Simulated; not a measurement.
CH6AlGaSn: where a starting geometry ends

The starting geometry of this gas-phase singlet was optimised with GFN2-xTB.

```yaml
atoms:
  - { symbol: C, position_ang: [-0.6669, -0.3993, -0.7844] }
  - { symbol: Al, position_ang: [-1.7061, 0.6950, -2.0860] }
  - { symbol: Ga, position_ang: [0.4336, 4.7399, -1.0564] }
  - { symbol: Sn, position_ang: [-1.0959, 3.1531, -2.8693] }
  - { symbol: H, position_ang: [-0.5333, -1.4347, -1.1191] }
  - { symbol: H, position_ang: [-1.1596, -0.4622, 0.1935] }
  - { symbol: H, position_ang: [0.3341, 0.0100, -0.6014] }
  - { symbol: H, position_ang: [-3.0815, 0.0473, -2.5011] }
  - { symbol: H, position_ang: [0.6187, 2.5479, -2.2767] }
  - { symbol: H, position_ang: [-1.4776, 3.2097, -0.9228] }
```

Q: Predict what becomes of its bonds when it is optimised with r2SCAN-D4/def2-SVP.

A: New bonds form, giving a structure with H9 bridging Sn4 and Ga3, H10 bridging Ga3 and Sn4, given below by its coordinates. Distances that change by over a tenth: Al2–Sn4 (2.65 → 2.94 Å). Contacts that close: Al2–Ga3 (4.69 → 2.70 Å), Ga3–H9 (2.52 → 1.88 Å), Ga3–H10 (2.45 → 1.87 Å).

The energy falls by 0.68 eV over 31 steps:

```csv
step,E − E(last) (eV)
1,0.677
4,0.302
8,0.231
11,0.194
14,0.121
18,0.021
21,0.004
24,0.001
28,0.000
31,0.000
```

Final geometry (Å):

| atom | x (Å) | y (Å) | z (Å) |
| --- | --- | --- | --- |
| C | -0.5220 | -0.5347 | -0.8066 |
| Al | -1.6235 | 0.9608 | -1.4341 |
| Ga | -0.7748 | 3.4131 | -0.6822 |
| Sn | -0.4667 | 2.8247 | -3.3958 |
| H | -0.6009 | -1.3768 | -1.5202 |
| H | -0.8799 | -0.9225 | 0.1633 |
| H | 0.5482 | -0.2947 | -0.7021 |
| H | -3.2153 | 0.8126 | -1.4279 |
| H | 0.6353 | 3.1826 | -1.8990 |
| H | -1.4348 | 4.0415 | -2.3189 |

Frequencies at the end are all real (lowest 51 cm⁻¹). Atoms past krypton carry core potentials, without spin–orbit terms. Run with an electronic-structure code, 2.2 min on 2 threads of Arm Neoverse V1, with other jobs on the host.
